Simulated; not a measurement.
Values are calculated unless marked as measured or tabulated.
Ionisation ladder of mendelevium, from Md88+ to Md100+. Each ion is in the ground configuration listed by NIST, and IE = E(next ion) - E(this ion), with E = 0 for the bare nucleus. Level of theory: scalar-relativistic Kohn-Sham, r2SCAN, spin-polarised, spherical densities, finite nucleus; open shells are filled with parallel spins first (spin-orbit coupling, left out, can overturn this in heavy ions); meta-GGA in the generalised Kohn-Sham scheme; Fermi nuclear charge, rms radius 5.89 fm (estimated from 0.836 A^(1/3) + 0.57 fm) (a radial shooting solver on a logarithmic mesh with Libxc functionals).

| species | configuration | E (hartree) | IE, Delta-SCF (eV) | -e(HOMO) (eV) | HOMO | <r> HOMO (bohr) | IE, NIST (eV) | kind | error (eV) |
|---|---|---|---|---|---|---|---|---|---|
| Md88+ | [Ne] 3s2 3p1 | -24191.3694 | 13496.4 | 13419.2 | 3p up | 0.123 | 14800 | theory | -1303.6 |
| Md89+ | [Ne] 3s2 | -23695.3856 | 15281.3 | 15217.9 | 3s | 0.120 | 15200 | theory | +81.3 |
| Md90+ | [Ne] 3s1 | -23133.8076 | 15486.6 | 15422.1 | 3s up | 0.119 | 15400 | theory | +86.6 |
| Md91+ | [Ne] | -22564.6841 | 32579 | 32361 | 2p | 0.0467 | 31000 | theory | +1578.9 |
| Md92+ | [He] 2s2 2p5 | -21367.4298 | 33049 | 32834 | 2p down | 0.0465 | 31500 | theory | +1549.4 |
| Md93+ | [He] 2s2 2p4 | -20152.8859 | 33506 | 33299 | 2p down | 0.0463 | 32000 | theory | +1506.2 |
| Md94+ | [He] 2s2 2p3 | -18921.5545 | 34179 | 33952 | 2p up | 0.0460 | 32500 | theory | +1679.3 |
| Md95+ | [He] 2s2 2p2 | -17665.4873 | 34661 | 34436 | 2p up | 0.0458 | 39500 | theory | -4839.3 |
| Md96+ | [He] 2s2 2p1 | -16391.7309 | 35128 | 34911 | 2p up | 0.0456 | 40100 | theory | -4972.0 |
| Md97+ | [He] 2s2 | -15100.7994 | 41137 | 40973 | 2s | 0.0480 | 41000 | theory | +137.3 |
| Md98+ | [He] 2s1 | -13589.0313 | 41665 | 41494 | 2s up | 0.0478 | 41548 | theory | +116.7 |
| Md99+ | [He] | -12057.8831 | 162932 | 162200 | 1s | 0.0117 | 162066 | theory | +866.4 |
| Md100+ | 1s1 | -6070.2279 | 165179 | 164441 | 1s up | 0.0117 | 164764 | theory | +415.3 |

Reference values: NIST Atomic Spectra Database (exp. = measured, semi-emp. = semi-empirical, theory = theoretical value adopted there). The ionisation energy per charge of the ion left behind rises most, in proportion, at Md99+ ([He]), from 420.86 to 1629.3 eV. Open shells are spherical and high-spin; term and fine-structure splittings are not resolved. Spin-orbit splitting is averaged out at the scalar-relativistic level.

Cost: 13 timed runs behind this took 0.04 to 0.14 s of wall time each (median 0.09 s), on one thread (processor not recorded).
